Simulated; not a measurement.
Reactions of Cl$_{4}$H$_{2}$SiSn (`[Cl][SnH2][Si](Cl)(Cl)Cl`).

Program: an electronic-structure code. Geometries: PBE0-D4/def2-TZVP. ΔE: electronic, gas phase. CBS: MP2 limit from def2 TZ/QZ plus the TZ coupled-cluster correction, frozen cores. This one scheme is used for every species. def2 core potentials past Kr. For Ge, Sn outer-core shells are correlated without core-valence functions, which leaves a few kJ/mol of doubt a bond. Scalar relativity is left out up to krypton. One conformer a species, not always the lowest. Close contacts that the SMILES don't draw, and that count in the energies: Cl···Zn 2.90 Å in `[CH3][Zn][S][Si](Cl)(Cl)Cl`.

```
                                                                                             reaction  CCSD/CBS(def2) (eV)
                             `[Cl][SnH2][Si](Cl)(Cl)Cl` + `FCS` → `FC[S][SnH2][Cl]` + `Cl[SiH](Cl)Cl`                -0.44
                      `[Cl][SnH2][Si](Cl)(Cl)Cl` + `O[SiH3]` → `[SiH3]O[Si](Cl)(Cl)Cl` + `[Cl][SnH3]`                -1.10
                             `[Cl][SnH2][Si](Cl)(Cl)Cl` + GeH₄ → `[Cl][SnH2][GeH3]` + `Cl[SiH](Cl)Cl`                -0.31
         `[Cl][SnH2][Si](Cl)(Cl)Cl` + `C=CN[SiH2]Cl` → `Cl[SiH2]N[Si](Cl)(Cl)Cl` + `C=[CH][SnH2][Cl]`                -0.85
`[Cl][SnH2][Si](Cl)(Cl)Cl` + `[CH3][Zn][S][SiH3]` → `[CH3][Zn][S][Si](Cl)(Cl)Cl` + `[SiH3][SnH2][Cl]`                -0.29
            `[Cl][SnH2][Si](Cl)(Cl)Cl` + `OB(O)O[SiH3]` → `OB(O)O[Si](Cl)(Cl)Cl` + `[SiH3][SnH2][Cl]`                -0.27
              `[Cl][SnH2][Si](Cl)(Cl)Cl` + `N#CO[SiH3]` → `N#[C][SnH2][Cl]` + `[SiH3]O[Si](Cl)(Cl)Cl`                -2.22
                                  `[Cl][SnH2][Si](Cl)(Cl)Cl` + H₂S → `S[Si](Cl)(Cl)Cl` + `[Cl][SnH3]`                -0.32
              `[Cl][SnH2][Si](Cl)(Cl)Cl` + `O=C=NB(F)F` → `O=C=[N][SnH2][Cl]` + `FB(F)[Si](Cl)(Cl)Cl`                 0.98
            `[Cl][SnH2][Si](Cl)(Cl)Cl` + `O[Si](F)(F)F` → `F[Si](F)(F)O[Si](Cl)(Cl)Cl` + `[Cl][SnH3]`                -0.99
```

Problem. Give the CCSD(T)/CBS values in the same order. (An estimate is asked.)

Solution. Computed: -0.44, -1.05, -0.28, -0.84, -0.31, -0.26, -2.18, -0.31, 0.97, -0.94 eV.

Largest T1 diagnostic: 0.016, for `O=C=NB(F)F`.

Wall-clock times of runs on species here (3 to 11 atoms): PBE0-D4/def2-TZVP relaxation (26 runs), 0.6 s to 2.3 min each on 2 to 4 threads, plus one NVIDIA H100 GPU for 6 of the runs; PBE0-D4/def2-TZVP vibrational analysis (21 runs), 2.9 s to 4.8 min each on 2 to 4 threads, plus one NVIDIA H100 GPU for 2 of the runs. They ran on various AMD EPYC, Arm Neoverse and Intel Xeon processors (where recorded). Some hosts and some GPUs were shared, and the program was a development build.
